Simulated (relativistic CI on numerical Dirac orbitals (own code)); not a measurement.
# Sensitivity of the levels of Og LXXXIV to α and to the nuclear radius

Computed by Dirac-Coulomb-Breit CI, KLI orbitals optimised for each configuration, derivatives by finite differences, unscaled Slater integrals, QED left out (own radial code, finite nucleus).

Configurations in the expansion (outside the closed core [Ar] 3d10): 4s2 4p5, 4s2 4p4 4d, 4s 4p6, 4s2 4p3 4d2, 4s2 4p4 4f, 4s 4p5 4d, 4s2 4p3 4f2, 4s 4p5 4f. Levels of other configurations are missing.

With x = (α/α₀)² − 1 an excitation energy changes as ω = ω₀ + qx; K = 2q/ω₀ is the relative enhancement. Terms are leading LS components, so labels can repeat. The field-shift factor is F = δν/δ⟨r²⟩ for the transition from the lowest level.

Lowest level 4s2 4p5 2P°_3/2.

```csv
Level,ω₀ (cm⁻¹),q (cm⁻¹),K,F (GHz/fm²)
4s2 4p4 4d 2D_3/2,2619920,253900,0.194,1060
4s2 4p4 4d 4D_5/2,2679492,261900,0.195,1070
4s2 4p4 4d 4P_1/2,2685321,262300,0.195,1020
4s2 4p4 4d 2F_7/2,2690570,250400,0.186,1050
4s2 4p4 4d 2D_3/2,2837197,265000,0.187,1080
4s2 4p4 4d 2F_7/2,4362311,2.089e+06,0.958,1880
4s2 4p4 4d 4F_9/2,4373423,2.087e+06,0.955,1870
4s2 4p4 4d 2P_1/2,4463598,2.107e+06,0.944,1750
4s2 4p4 4d 2D_5/2,4587963,2.098e+06,0.915,1920
4s2 4p4 4d 2P_3/2,4687648,2.115e+06,0.902,1900
4s2 4p4 4d 2D_5/2,4740719,2.12e+06,0.895,1860
4s2 4p3 4d2 4F°_3/2,5291105,549700,0.208,1980
4s2 4p3 4d2 2F°_5/2,5353511,556100,0.208,1960
4s2 4p3 4d2 4D°_1/2,5355350,560000,0.209,1910
4s2 4p3 4d2 2G°_7/2,5356994,547400,0.204,2010
4s2 4p3 4d2 2P°_3/2,5506450,567900,0.206,2000
4s2 4p3 4d2 4G°_9/2,7014202,2.374e+06,0.677,2830
4s2 4p3 4d2 2F°_7/2,7039588,2.372e+06,0.674,2810
4s2 4p3 4d2 4D°_5/2,7111285,2.386e+06,0.671,2820
4s2 4p3 4d2 2F°_5/2,7120693,2.347e+06,0.659,2780
4s2 4p3 4d2 4P°_1/2,7131999,2.386e+06,0.669,2730
4s2 4p3 4d2 4D°_3/2,7132803,2.379e+06,0.667,2720
4s2 4p3 4d2 2H°_11/2,7135463,2.378e+06,0.666,2850
```

At this charge energies of transitions that change n are usually good to better than 1 %, and those within a shell (Δn = 0) to a few per cent.
